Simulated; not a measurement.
Ionisation ladder of osmium, from Os44+ to Os65+. Each ion is in the ground configuration listed by NIST, and IE = E(next ion) - E(this ion). Calculated with a radial shooting solver on a logarithmic mesh with Libxc functionals: scalar-relativistic Kohn-Sham, r2SCAN, spin-polarised, spherical densities, finite nucleus; open shells are filled with parallel spins first (spin-orbit coupling, left out, can overturn this in heavy ions); meta-GGA in the generalised Kohn-Sham scheme; Fermi nuclear charge, rms radius 5.4126 fm.

species,configuration,E (hartree),"IE, Delta-SCF (eV)",-e(HOMO) (eV),HOMO,<r> HOMO (bohr),"IE, NIST (eV)",kind,error (eV)
Os44+,[Ar] 3d10 4s2 4p2,-15943.8076,2268.1,2241.9,4p up,0.391,2336,theory,-67.9
Os45+,[Ar] 3d10 4s2 4p1,-15860.4557,2321.7,2296.4,4p up,0.389,2400,theory,-78.3
Os46+,[Ar] 3d10 4s2,-15775.1359,2559.7,2537.3,4s,0.378,2552,theory,+7.7
Os47+,[Ar] 3d10 4s1,-15681.0701,2623.4,2600.9,4s up,0.376,2616,semi-emp.,+7.9
Os48+,[Ar] 3d10,-15584.6610,4411.7,4349.7,3d,0.171,4374,theory,+37.7
Os49+,[Ar] 3d9,-15422.5349,4540.8,4478.5,3d down,0.169,4501,theory,+39.8
Os50+,[Ar] 3d8,-15255.6629,4670.7,4608.1,3d down,0.168,4635,theory,+35.7
Os51+,[Ar] 3d7,-15084.0175,4801.2,4738.3,3d down,0.167,4779,theory,+22.2
Os52+,[Ar] 3d6,-14907.5769,4932.0,4869.1,3d down,0.166,4917,theory,+15.0
Os53+,[Ar] 3d5,-14726.3288,5115.4,5049.5,3d up,0.164,5052,theory,+63.4
Os54+,[Ar] 3d4,-14538.3429,5252.4,5186.2,3d up,0.163,5280,theory,-27.6
Os55+,[Ar] 3d3,-14345.3198,5390.2,5323.7,3d up,0.162,5421,theory,-30.8
Os56+,[Ar] 3d2,-14147.2341,5528.5,5461.7,3d up,0.161,5575,theory,-46.5
Os57+,[Ar] 3d1,-13944.0660,5667.1,5600.3,3d up,0.160,5717,theory,-49.9
Os58+,[Ar],-13735.8051,6241.7,6184.4,3p,0.179,6115,theory,+126.7
Os59+,[Ne] 3s2 3p5,-13506.4277,6362.4,6305.6,3p down,0.178,6240,theory,+122.4
Os60+,[Ne] 3s2 3p4,-13272.6150,6480.3,6425.3,3p down,0.178,6376,theory,+104.3
Os61+,[Ne] 3s2 3p3,-13034.4699,6650.2,6591.0,3p up,0.176,6503,theory,+147.2
Os62+,[Ne] 3s2 3p2,-12790.0803,6773.6,6714.9,3p up,0.176,7039,theory,-265.4
Os63+,[Ne] 3s2 3p1,-12541.1549,6894.2,6837.3,3p up,0.175,7185,theory,-290.8
Os64+,[Ne] 3s2,-12287.7981,7482.1,7437.7,3s,0.177,7468,theory,+14.1
Os65+,[Ne] 3s1,-12012.8364,7619.7,7574.9,3s up,0.177,7610,theory,+9.7

Reference values: NIST Atomic Spectra Database (exp. = measured, semi-emp. = semi-empirical, theory = theoretical value adopted there). Errors are taken from the NIST values before rounding. The ionisation energy per charge of the ion left behind rises most, in proportion, at Os48+ ([Ar] 3d10), from 54.655 to 90.034 eV. Open shells are spherical and high-spin; term and fine-structure splittings are not resolved. Spin-orbit splitting is averaged out at the scalar-relativistic level.

Run times: 23 timed runs behind this needed 0.07 to 0.15 s of wall time each (median 0.11 s), on one thread (processor not recorded).
